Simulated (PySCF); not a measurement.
Ga(Cl)2(OH)(OH2) (Cl2GaH3O2), SMILES O.[OH][Ga]([Cl])[Cl] (of its parts, which are bonded in the computed structure), neutral, multiplicity 1. The structure is a stationary point at B3LYP-D3(BJ)/def2-SVP. The structure was generated by enumeration; whether it is a known compound was not checked. Other conformers were not sampled.

All values below come from PySCF with B3LYP-D3(BJ)/def2-SVP.

Harmonic wavenumbers (cm⁻¹): 99, 110, 121, 162, 176, 196, 318, 345, 380, 433, 602, 678, 717, 806, 1585, 3672, 3801, 3868. Rotational constants (GHz): 2.355, 1.608, 1.268; symmetry number 1.

Problem. Work out the zero-point energy and the ideal-gas rigid-rotor harmonic-oscillator thermochemistry at 298.15 K and 1 atm.

Solution. ZPE = ½ Σ hcν = ½ × 18072 cm⁻¹ = 25.84 kcal/mol. H − E(el) = 31.83 kcal/mol. Entropy in cal/(mol K): translation 41.40, rotation 28.59, vibration 22.57, total 92.56. G − E(el) = 4.23 kcal/mol. Cp = 28.90 cal/(mol K). Modes under 150 cm⁻¹ make the vibrational entropy uncertain.
